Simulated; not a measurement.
The same hydrolysis along the group B, Ga, In.

Gas-phase electronic energies from the program, PBE0-D4/def2-TZVP geometries. CCSD(T)/CBS adds triple-zeta CCSD(T) − MP2 to the extrapolated MP2 energy (def2 sets, frozen cores). Small cases extrapolate CCSD(T) itself. DFT in def2-TZVPP. Elements past krypton have def2 core potentials. For Ga, In outer-core shells are correlated without core-valence functions, which leaves a few kJ/mol of doubt a bond. Scalar relativity is left out up to krypton. Each species was taken in one conformer, which may not be the lowest.

```tsv
reaction	CCSD(T)/CBS(def2) (eV)
`COB(S)Cl` + H₂O → `COB(O)S` + HCl	-0.36
`C[O][Ga]([SH])[Cl]` + H₂O → `C[O][Ga]([OH])[SH]` + HCl	0.66
`C[O][In]([SH])[Cl]` + H₂O → `C[O][In]([OH])[SH]` + HCl	?
```

(1) Fill in the missing values. (Best estimate.)

Largest T1 diagnostic: 0.016, for `C[O][In]([OH])[SH]`.

Extrapolated directly: `COB(S)Cl` + H₂O → `COB(O)S` + HCl.

## Answers

(1) The calculation gave: `C[O][In]([SH])[Cl]` + H₂O → `C[O][In]([OH])[SH]` + HCl: +0.96 eV.

Wall times of runs on species here (2 to 10 atoms): PBE0-D4/def2-TZVPP single point (8 runs), 0.2 to 6 s each; PBE0-D4/def2-TZVP vibrational analysis (4 runs), 0.8 s to 2.9 min each. They ran on 2 to 4 threads of AMD EPYC 7R13 or Arm Neoverse V2 (where recorded). Some hosts were shared, so the times are rough. The program was a development build.
